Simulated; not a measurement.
Results of a calculation; reference values are marked as such.
Mean radius of the outermost occupied orbital (bohr) across the periodic table, neutral atoms in their NIST ground configurations, period by period with the f blocks last; some elements are not shown. Level of theory: Dirac Kohn-Sham, PBE, spin-unpolarised, spherical densities, finite nucleus; open shells fill j = l - 1/2 first; Fermi nuclear charge, rms radius of each element as measured or else 0.836 A^(1/3) + 0.57 fm (a radial shooting solver on a logarithmic mesh with Libxc functionals).

He 0.946(1s)
Li 3.91(2s)  Be 2.60(2s)  B 2.30(2p)  C 1.80(2p)  N 1.48(2p)  O 1.27(2p)  F 1.11(2p)  Ne 0.983(2p)
Mg 3.15(3s)  Al 3.44(3p)  Si 2.79(3p)  P 2.38(3p)  S 2.08(3p)  Cl 1.85(3p)  Ar 1.67(3p)
K 5.01(4s)  Ca 4.02(4s)  Sc 3.72(4s)  Ti 3.51(4s)  V 3.35(4s)  Cr 3.44(4s)  Mn 3.10(4s)  Fe 2.99(4s)  Co 2.89(4s)  Ni 2.81(4s)  Cu 2.94(4s)  Zn 2.65(4s)  Ga 3.39(4p)  Ge 2.87(4p)  As 2.58(4p)  Se 2.32(4p)  Br 2.12(4p)  Kr 1.96(4p)
Rb 5.25(5s)  Sr 4.33(5s)  Zr 3.73(5s)  Nb 3.74(5s)  Mo 3.60(5s)  Tc 3.31(5s)  Ru 3.39(5s)  Rh 3.31(5s)  Pd 1.61(4d)  Ag 3.17(5s)  Cd 2.90(5s)  In 3.64(5p)  Sn 3.17(5p)  Sb 2.98(5p)  Te 2.72(5p)  I 2.52(5p)  Xe 2.35(5p)
Cs 5.69(6s)  Ba 4.79(6s)  Lu 3.66(6s)  Hf 3.47(6s)  Ta 3.32(6s)  W 3.20(6s)  Re 3.09(6s)  Os 2.99(6s)  Ir 2.91(6s)  Pt 2.94(6s)  Au 2.87(6s)  Hg 2.70(6s)  Tl 3.47(6p)  Pb 3.09(6p)  Bi 3.26(6p)  Po 2.98(6p)  At 2.77(6p)  Rn 2.60(6p)
Fr 5.52(7s)  Ra 4.75(7s)  Lr 4.49(7p)  Rf 3.32(7s)  Db 3.17(7s)  Sg 3.04(7s)  Bh 2.92(7s)  Hs 2.81(7s)
La 4.43(6s)  Ce 4.36(6s)  Pr 4.50(6s)  Nd 4.44(6s)  Pm 4.38(6s)  Sm 4.33(6s)  Eu 4.27(6s)  Gd 4.00(6s)  Tb 4.17(6s)  Dy 4.12(6s)  Ho 4.07(6s)  Er 4.02(6s)  Tm 3.97(6s)  Yb 3.93(6s)
Ac 4.36(7s)  Th 4.09(7s)  Pa 4.16(7s)  U 4.09(7s)  Np 4.03(7s)  Pu 4.15(7s)  Am 4.09(7s)  Cm 3.86(7s)  Bk 4.00(7s)  Cf 3.95(7s)  Es 3.90(7s)  Fm 3.86(7s)  Md 3.81(7s)  No 3.77(7s)

Time and hardware: 105 timed runs behind this took 0.04 to 5.7 s of wall time each (median 0.18 s), on one thread (processor not recorded).
